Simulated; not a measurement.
Reactions of `[CH3][AlH][B](F)[GeH3]`.

Calculated with an electronic-structure code (gas phase, PBE0-D4/def2-TZVP geometries, no zero-point term in ΔE). CCSD(T)/CBS adds triple-zeta CCSD(T) − MP2 to the extrapolated MP2 energy (def2 sets, frozen cores). This one scheme is used for every species. Double bonds are as drawn, so ΔE can hold a change between cis and trans. Elements past krypton have def2 core potentials. For Ge, I, Sn outer-core shells are correlated without core-valence functions, which leaves a few kJ/mol of doubt a bond. Scalar relativity is left out up to krypton. One conformer a species, not always the lowest. Close contacts that the SMILES don't draw, and that count in the energies: H···Al 1.98 Å in `[CH3][AlH][SiH2]S[SiH3]`.

Q: Order these by ΔE at CCSD(T)/CBS, lowest first. (Best estimate.)
A. `[CH3][AlH][B](F)[GeH3]` + `BOC` → `C[B](F)[GeH3]` + `B[O][AlH][CH3]`
B. `[CH3][AlH][B](F)[GeH3]` + `C[SiH2]S[SiH3]` → `[CH3][AlH][SiH2]S[SiH3]` + `C[B](F)[GeH3]`
C. `[CH3][AlH][B](F)[GeH3]` + `[OH][SnH2][Cl]` → `F[B](Cl)[GeH3]` + `[CH3][AlH][SnH2][OH]`
D. `[CH3][AlH][B](F)[GeH3]` + `C/C=C/I` → `[CH3][AlH]/[CH]=C/I` + `C[B](F)[GeH3]`
E. `[CH3][AlH][B](F)[GeH3]` + `OC[SiH2]F` → `O[B](F)[GeH3]` + `[CH3][AlH][CH2][SiH2]F`
F. `[CH3][AlH][B](F)[GeH3]` + `C#COC` → `C#C[O][AlH][CH3]` + `C[B](F)[GeH3]`
G. `[CH3][AlH][B](F)[GeH3]` + `CN([SiH3])[SiH3]` → `[CH3][AlH][N]([SiH3])[SiH3]` + `C[B](F)[GeH3]`

A: E (-331.1 kJ/mol), F (-304.1 kJ/mol), A (-292.4 kJ/mol), G (-252.1 kJ/mol), D (-108.9 kJ/mol), C (-87.9 kJ/mol), B (-74.5 kJ/mol).

Largest T1 diagnostic: 0.014, for `BOC`.

Wall-clock times of runs on species here (6 to 15 atoms): PBE0-D4/def2-TZVP relaxation (18 runs), 6 s to 2.5 min each on 2 to 4 threads, plus one NVIDIA H100 GPU for one of the runs; PBE0-D4/def2-TZVP vibrational analysis (12 runs), 28 s to 3.8 min each on 2 to 4 threads. They ran on various AMD EPYC, Arm Neoverse and Intel Xeon processors (where recorded). Some hosts and some GPUs were shared, so the times are rough. The program was a development build.
